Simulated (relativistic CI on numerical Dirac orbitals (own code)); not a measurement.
Method of calculation: Dirac-Coulomb-Breit CI, separate exchange-only KLI orbitals for each configuration, QED by a radiative potential, unscaled Slater integrals (own radial code, finite nucleus).

Configuration list (outside the closed core [Ar] 3d10): 4s2 4p2, 4s 4p3, 4s2 4p 4d, 4p4, 4s2 4d2, 4s2 4p 4f, 4s 4p2 4d, 4s2 4f2, 4s 4p2 4f, 4p2 4d2, 4s2 4d 4f, 4p3 4d, 4s 4p 4d2, 4p2 4f2, 4p3 4f, 4s 4p 4d 4f, 4s 4p 4f2, 4p2 4d 4f, 4s2 4d 5s, 4s2 4p 5s, 4s2 4f 5s, 4p3 5s, 4s2 4p 5p, 4s 4p 4d 5s, 4s2 4p 5d, 4s 4p2 5s, 4s 4p 4f 5s, 4p2 4d 5s, 4s2 4p 5f, 4s 4p2 5p, 4s2 4p 5g, 4p2 4f 5s, 4s 4p2 5d, 4s2 5s2, 4s 4p2 5f, 4s2 4p 6s. Levels of other configurations are missing.

At this charge energies of transitions that change n are usually good to better than 1 %, and those within a shell (Δn = 0) to a few per cent.

Outline of the computed level scheme of Rn LV. Lowest level of each configuration: 4s2 4p2 3P_0 at 0.000 eV; 4s 4p3 3P°_2 at 338.839 eV; 4s2 4p 4d 3F°_2 at 406.480 eV; 4s 4p2 4d 3D_1 at 537.075 eV; 4s2 4p 4f 3G_3 at 676.106 eV; 4p4 3P_2 at 702.926 eV.

Some strong electric-dipole decays among the lowest 45 levels: 4s2 4p 4d 3D°_1 → 4s2 4p2 3P_0 (5.1e+12 s⁻¹); 4s 4p2 4d 3D_2 → 4s 4p3 3P°_2 (3.9e+12 s⁻¹); 4s2 4p 4d 3P°_0 → 4s2 4p2 3P_1 (3.6e+12 s⁻¹); 4s2 4p 4d 3P°_1 → 4s2 4p2 3P_1 (3.3e+12 s⁻¹); 4s2 4p 4d 3F°_3 → 4s2 4p2 1D_2 (3.2e+12 s⁻¹); 4s 4p2 4d 3D_3 → 4s 4p3 3P°_2 (3.1e+12 s⁻¹); 4s2 4p 4d 3D°_2 → 4s2 4p2 1D_2 (2.7e+12 s⁻¹); 4s 4p2 4d 3P_1 → 4s 4p3 3P°_2 (2.5e+12 s⁻¹).

LS names give the leading component of a level, which can be under half, so a name can repeat, a term be missing and a line seem to break the LS rules.

Run time: the run behind this took 2.6 s (wall time) on one thread (processor not recorded).
